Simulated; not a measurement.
Reactions of `[CH3][Ge]([OH])([OH])[F]`.

Computed with an electronic-structure code on PBE0-D4/def2-TZVP structures; ΔE is electronic, products minus reactants. CCSD(T)/CBS adds triple-zeta CCSD(T) − MP2 to the extrapolated MP2 energy (def2 sets, frozen cores). This one scheme is used for every species, atoms too. DFT in def2-TZVPP. No spin–orbit coupling; open shells (•) take unrestricted orbitals. Spin–orbit coupling would lower the free atoms: a little for F. Elements past krypton have def2 core potentials. Bonds to Ge, Y are less sure, by a few kJ/mol each and by 10 to 20 or more in all where they break to atoms, as the def2 sets lack core-valence functions. Scalar relativity is left out up to krypton. Each species was taken in one conformer, which may not be the lowest.

```csv
reaction,CCSD/CBS(def2) (kcal/mol),r2SCAN-D4 (kcal/mol),ωB97M-V (kcal/mol),CCSD(T)/CBS(def2) (kcal/mol)
`[CH3][Ge]([OH])([OH])[F]` + `N[CH2][GeH2][NH2]` → `[CH3][Ge]([NH2])([OH])[F]` + `N[CH2][GeH2][OH]`,0.3,0.8,0.5,0.5
`[CH3][Ge]([OH])([OH])[F]` → F• + `[CH3][Ge]([OH])[OH]`•,137.4,133.3,135.7,139.4
`[CH3][Ge]([OH])([OH])[F]` + H₂ → `[CH3][GeH]([OH])[F]` + H₂O,6.8,9.2,8.1,7.7
`[CH3][Ge]([OH])([OH])[F]` + CH₄ → `[CH3][Ge]([CH3])([OH])[F]` + H₂O,13.0,15.0,14.1,12.9
`[CH3][Ge]([OH])([OH])[F]` + HCl → `[OH][Ge]([OH])([F])[Cl]` + CH₄,-14.8,-17.4,-16.2,-14.8
`[CH3][Ge]([OH])([OH])[F]` + HCl → `[CH3][Ge]([OH])([F])[Cl]` + H₂O,-8.2,-8.7,-8.5,-8.3
`[CH3][Ge]([OH])([OH])[F]` + H–F → `[OH][Ge]([OH])([F])[F]` + CH₄,-13.3,-16.7,-15.2,-12.9
`[CH3][Ge]([OH])([OH])[F]` + `[CH3][Y]([CH3])[CH3]` → `[CH3][Ge]([CH3])([OH])[F]` + `[CH3][Y]([CH3])[OH]`,-36.4,-34.6,-36.1,-36.4
`[CH3][Ge]([OH])([OH])[F]` + `OB(F)F` → `[CH3][Ge]([OH])([F])[F]` + `OB(O)F`,-3.7,-4.4,-4.3,-3.6
`[CH3][Ge]([OH])([OH])[F]` + NH₃ → `[CH3][Ge]([NH2])([OH])[F]` + H₂O,6.5,8.2,7.5,6.5
```

Largest T1 diagnostic: 0.014, for `[CH3][Ge]([OH])[OH]`•.

Wall times of runs on species here (2 to 13 atoms): PBE0-D4/def2-TZVPP single point (21 runs), 0.05 to 12 s each on 2 to 4 threads; PBE0-D4/def2-TZVP vibrational analysis (18 runs), 0.15 s to 2.6 min each on 2 to 4 threads, plus one NVIDIA H100 GPU for 2 of the runs. They ran on various AMD EPYC, Arm Neoverse and Intel Xeon processors (where recorded). Some hosts and some GPUs were shared, and the program was a development build.
